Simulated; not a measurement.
All-electron atom: Cm I in [Rn] 5f7 7s2 7p1 (not the ground configuration).

Method: scalar-relativistic Kohn-Sham, SCAN, spin-unpolarised, spherical densities, finite nucleus; meta-GGA in the generalised Kohn-Sham scheme; Fermi nuclear charge, rms radius 5.8153 fm; computed with a radial shooting solver on a logarithmic mesh with Libxc functionals.

Energy parts (hartree):
total: -31203.8179
kinetic: 37342.0391
electron-nucleus: -79555.8602
Hartree: 11521.0655
exchange-correlation: -511.0623

Orbitals (lengths in bohr, moments of r in powers of bohr):
| orbital | occ. | eigenvalue (hartree) | <r^2> | <r> | <r^4> | <1/r> |
|---|---|---|---|---|---|---|
| 1s | 2 | -4734.812 | 0.0002317 | 0.01280 | 1.558e-07 | 132.6 |
| 2s | 2 | -901.6597 | 0.003438 | 0.05369 | 0.00002085 | 31.32 |
| 2p | 6 | -737.6832 | 0.003148 | 0.05064 | 0.00001986 | 25.52 |
| 3s | 2 | -231.5860 | 0.02202 | 0.1386 | 0.0007325 | 11.50 |
| 3p | 6 | -186.3581 | 0.02403 | 0.1438 | 0.0009044 | 9.886 |
| 3d | 10 | -149.4743 | 0.02012 | 0.1312 | 0.0007046 | 9.114 |
| 4s | 2 | -60.97863 | 0.1007 | 0.2987 | 0.01445 | 5.027 |
| 4p | 6 | -46.18080 | 0.1187 | 0.3234 | 0.02047 | 4.381 |
| 4d | 10 | -32.08319 | 0.1290 | 0.3350 | 0.02547 | 3.954 |
| 4f | 14 | -17.52020 | 0.1251 | 0.3276 | 0.02744 | 3.612 |
| 5s | 2 | -13.99074 | 0.4210 | 0.6140 | 0.2472 | 2.294 |
| 5p | 6 | -9.32957 | 0.5365 | 0.6917 | 0.4090 | 1.973 |
| 5d | 10 | -4.60649 | 0.7326 | 0.8034 | 0.8067 | 1.653 |
| 5f | 7 | -0.34893 | 1.830 | 1.221 | 7.439 | 1.095 |
| 6s | 2 | -2.16105 | 2.035 | 1.349 | 5.964 | 0.9788 |
| 6p | 6 | -1.06382 | 3.178 | 1.680 | 15.24 | 0.7673 |
| 7s | 2 | -0.22201 | 15.10 | 3.651 | 354.8 | 0.3461 |
| 7p | 1 | -0.07044 | 32.64 | 5.355 | 1709 | 0.2311 |

The highest occupied level is 7p at -1.917 eV. The density falls to 0.001 e/bohr^3 at r = 5.50 bohr. The electron density at the nucleus is 9.647e+06 e/bohr^3 (large components only).

Timing: the run behind this needed 0.18 s on one thread (processor not recorded).
